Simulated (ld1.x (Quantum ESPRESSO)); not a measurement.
Pseudopotential generation for carbon: PAW, LDA (PZ), non-relativistic.

ld1.x (Quantum ESPRESSO) 7.5 was run on this input:

```
&input
   title='C', zed=6., rel=0, dft='PZ', iswitch=3,
   config='[He] 2s2 2p2',
   nld=2, rlderiv=2.40, eminld=-3.0, emaxld=5.0, deld=0.02
 /
 &inputp
   pseudotype=3, lpaw=.true., tm=.true., lloc=-1, rcloc=1.00,
   nlcc=.true., new_core_ps=.true., rcore=1.05,
   which_augfun='BESSEL', rmatch_augfun=0.80,
   file_pseudopw='C.UPF', file_wfcaegen='ae.wfc', file_wfcncgen='nc.wfc', file_beta='beta', file_chi='chi', file_wfcusgen='us.wfc'
 /
4
2S  1  0   2.00   0.00  1.05  1.20  0.0
2S  1  0   0.00   3.85  1.05  1.20  0.0
2P  2  1   2.00   0.00  2.00  2.20  0.0
2P  2  1   0.00   0.05  2.00  2.20  0.0
 &test
   configts(1)='2s2 2p2'
 /
```

Command:

```bash
ld1.x < C.in > C.out
```

Resulting log (shortened: banner, matrices, multipoles, cross overlaps and the repeated all-electron block are left out):

```
Program LD1 v.7.5
     --------------------------- All-electron run ----------------------------

     C

     atomic number is  6.00
     dft =PZ   lsd =0 sic =0 latt =0  beta=0.20 tr2=1.0E-14
     Exchange-correlation= PZ
                           (   1   1   0   0   0   0   0)
     mesh =1073 r(mesh) = 100.30751 a.u. xmin = -7.00 dx = 0.01250
     1 Ry =  13.60569312 eV

     n l     nl                  e(Ry)          e(Ha)          e(eV)
     1 0     1S 1( 2.00)       -19.8957        -9.9479      -270.6949
     2 0     2S 1( 2.00)        -1.0019        -0.5010       -13.6322
     2 1     2P 1( 2.00)        -0.3986        -0.1993        -5.4232

     final scf error:  2.6E-15 reached in  19 iterations

     Etot =     -74.848524 Ry,     -37.424262 Ha,   -1018.366055 eV

     Ekin =      74.375553 Ry,      37.187777 Ha,    1011.930957 eV
     Encl =    -175.020131 Ry,     -87.510065 Ha,   -2381.270191 eV
     Eh   =      35.249556 Ry,      17.624778 Ha,     479.594647 eV
     Exc  =      -9.453503 Ry,      -4.726752 Ha,    -128.621467 eV

     normalization and overlap integrals

     s(1S/1S) =  1.000000  <r> =   0.2728  <r2> =    0.1009  r(max) =   0.1752
     s(2S/2S) =  1.000000  <r> =   1.5838  <r2> =    3.0429  r(max) =   1.2162
     s(2P/2P) =  1.000000  <r> =   1.7942  <r2> =    4.2259  r(max) =   1.1862

     ------------------------ End of All-electron run ------------------------

     --------------------- Generating PAW atomic setup --------------------

      Generating local potential from pseudized AE potential:
      Matching radius rcloc =   1.0000

      Local pseudo, rcloc= 1.008 Estimated cut-off energy=    23.38 Ry

      Computing core charge for nlcc:

       r > 1.06 : true rho core
      Core charge pseudized with two Bessel functions
      Integrated core pseudo-charge :   0.12
      Wfc-us  2S rcutus= 1.201  Estimated cut-off energy=    30.70 Ry
      Wfc-us  2S rcutus= 1.201  Estimated cut-off energy=    43.05 Ry
      Wfc-us  2P rcutus= 2.189  Estimated cut-off energy=    16.44 Ry
      Wfc-us  2P rcutus= 2.189  Estimated cut-off energy=    19.95 Ry

     Required augmentation: BESSEL   radius:    0.800000
     Suggested rho cutoff for augmentation:  84.06 Ry

     Estimated PAW energy =  -17.069028 Ryd

     ------------------- End of pseudopotential generation -------------------

     Computing logarithmic derivative in   2.40370
     Computing logarithmic derivative in   2.40370
     Computing the partial wave expansion
     R is outside the sphere for l=    0 j= 0.00
     R is outside the sphere for l=    0 j= 0.00
     R is outside the sphere for l=    1 j= 0.00
     R is outside the sphere for l=    1 j= 0.00

     ---------------------- Testing the pseudopotential ----------------------

     C

     atomic number is  6.00   valence charge is  4.00
     dft = SLA  PZ   NOGX NOGC   lsd =0 sic =0 latt =0  beta=0.20 tr2=1.0E-14
     mesh =1073 r(mesh) = 100.30751 xmin = -7.00 dx = 0.01250

     n l     nl             e AE (Ry)        e PS (Ry)    De AE-PS (Ry)
     1 0     2S   1( 2.00)       -1.00195       -1.00195        0.00000
     2 1     2P   1( 2.00)       -0.39860       -0.39860       -0.00000

     eps = 2.0E-15  iter =  3

     Etot =     -74.848524 Ry,     -37.424262 Ha,   -1018.366055 eV
     Etotps =   -17.069027 Ry,      -8.534513 Ha,    -232.235937 eV

     Ekin =      11.519678 Ry,       5.759839 Ha,     156.733200 eV
     Encl =     -27.877894 Ry,     -13.938947 Ha,    -379.298071 eV
     Ehrt =       8.742693 Ry,       4.371346 Ha,     118.950393 eV
     Ecxc =      -9.453503 Ry,      -4.726751 Ha,    -128.621459 eV
     (Ecc =      -0.075368 Ry,      -0.037684 Ha,      -1.025430 eV)

     ---------------------- End of pseudopotential test ----------------------
```

Generation and configuration tests took about 0.42 s on one core of a shared server CPU.

Transferability test of the new file with ld1.x, input:

```
&input
   title='C', zed=6., rel=0, dft='PZ', iswitch=2,
   config='[He] 2s2 2p2'
 /
 &test
   file_pseudo='C.UPF', nconf=10,
   configts(1)='2s2 2p2',
   configts(2)='2s2 2p1',
   configts(3)='2s2 2p0',
   configts(4)='2s1 2p0',
   configts(5)='2s1 2p3',
   configts(6)='2s0 2p4',
   configts(7)='2s1 2p2',
   configts(8)='2s2 2p2.3',
   configts(9)='2s2 2p2', lsdts(9)=1,
   configts(10)='2s2 2p1', lsdts(10)=1
 /
```

```bash
ld1.x < C.test.in > C.test.out
```

Pseudopotential blocks of its output, shortened (energy terms left out):

```
     ---------------------- Testing the pseudopotential ----------------------

     n l     nl             e AE (Ry)        e PS (Ry)    De AE-PS (Ry)
     1 0     2S   1( 2.00)       -1.00195       -1.00195        0.00000
     2 1     2P   1( 2.00)       -0.39860       -0.39860       -0.00000

     eps = 2.0E-15  iter =  3

     Etot =     -74.848524 Ry,     -37.424262 Ha,   -1018.366055 eV
     Etotps =   -17.069027 Ry,      -8.534513 Ha,    -232.235937 eV

     ---------------------- End of pseudopotential test ----------------------

          ---------------------- Testing the pseudopotential ----------------------

     n l     nl             e AE (Ry)        e PS (Ry)    De AE-PS (Ry)
     1 0     2S   1( 2.00)       -1.88106       -1.88123        0.00017
     2 1     2P   1( 1.00)       -1.25871       -1.25873        0.00002

     eps = 1.1E-16  iter =  7

     Etot =     -74.040663 Ry,     -37.020332 Ha,   -1007.374544 eV
     Etotps =   -16.261162 Ry,      -8.130581 Ha,    -221.244378 eV
     dEtot_ae =       0.807861 Ry
     dEtot_ps =       0.807865 Ry,   Delta E=      -0.000004 Ry

     ---------------------- End of pseudopotential test ----------------------
```

The test run then stopped with an error in new_paw_hamiltonian: “negative rho”.
